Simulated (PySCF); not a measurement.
CH₉NSi₄, SMILES [SiH3][SiH2][Si@H]1C=N[SiH2]1. Atoms are numbered in the order given.

```xyz
15

Si     1.6172     1.2081    -1.4392
Si     1.6748    -0.9233    -0.4448
Si    -0.2312    -1.0519     0.9257
C     -0.6442     0.7017     1.6456
N     -1.6504     1.2001     1.0122
Si    -2.1899    -0.1697    -0.0458
H      0.2970     1.4041    -2.1060
H      2.7016     1.3667    -2.4524
H      1.7811     2.2468    -0.3814
H      1.6230    -1.9922    -1.4885
H      2.9338    -1.0948     0.3432
H     -0.2071    -2.2188     1.8624
H     -0.1243     1.2985     2.4219
H     -2.2644     0.1855    -1.4914
H     -3.5152    -0.6931     0.3901
```

Geometry: B3LYP-D3(BJ)/def2-SVP. The structure was generated by enumeration; whether it is a known compound was not checked. The values are those of a single conformer.

Method: PBE0/def2-TZVP in PySCF.

ESP charges are fitted to the potential on shells at 1.4 to 2.0 van der Waals radii. Atomic charges (e):

```
atom  ESP fit  Löwdin    IAO  meta-Löwdin  Mulliken
----  -------  ------  -----  -----------  --------
Si1     -0.02    0.11   0.30         0.21      0.02
Si2      0.12    0.03   0.16         0.11      0.00
Si3     -0.15    0.11   0.24         0.18      0.02
C4        ___   -0.33  -0.19        -0.14     -0.08
N5        ___   -0.02  -0.52        -0.44     -0.27
Si6       ___    0.19   0.61         0.50      0.22
H7       0.01   -0.02  -0.10        -0.07      0.00
H8      -0.01   -0.03  -0.09        -0.07     -0.01
H9       0.00   -0.03  -0.10        -0.07      0.00
H10       ___   -0.01  -0.08        -0.06      0.00
H11       ___   -0.02  -0.08        -0.06      0.00
H12      0.01   -0.02  -0.08        -0.06      0.00
H13      0.06    0.11   0.14         0.11      0.12
H14       ___   -0.03  -0.11        -0.08     -0.01
H15       ___   -0.03  -0.10        -0.08     -0.01
```

What belongs in the gaps? (Estimate from the structure and the level; the computed values follow.)


- C4, ESP fit: 0.26
- N5, ESP fit: -0.51
- Si6, ESP fit: 0.41
- H10, ESP fit: -0.03
- H11, ESP fit: -0.03
- H14, ESP fit: -0.07
- H15, ESP fit: -0.06

Give the Mayer and Wiberg (Löwdin basis) orders of the bonds. (Estimate from the structure and the level; the computed values follow.)


| bond | Mayer | Wiberg |
|---|---|---|
| Si1–Si2 | 0.96 | 1.16 |
| Si2–Si3 | 0.95 | 1.10 |
| Si3–C4 | 0.92 | 1.08 |
| C4–N5 | 1.85 | 2.31 |
| Si3–Si6 | 0.95 | 1.03 |
| N5–Si6 | 0.99 | 1.19 |
| Si1–H7 | 0.94 | 0.95 |
| Si1–H8 | 0.95 | 0.96 |
| Si1–H9 | 0.94 | 0.96 |
| Si2–H10 | 0.93 | 0.92 |
| Si2–H11 | 0.93 | 0.92 |
| Si3–H12 | 0.92 | 0.91 |
| C4–H13 | 0.90 | 0.89 |
| Si6–H14 | 0.93 | 0.95 |
| Si6–H15 | 0.93 | 0.94 |
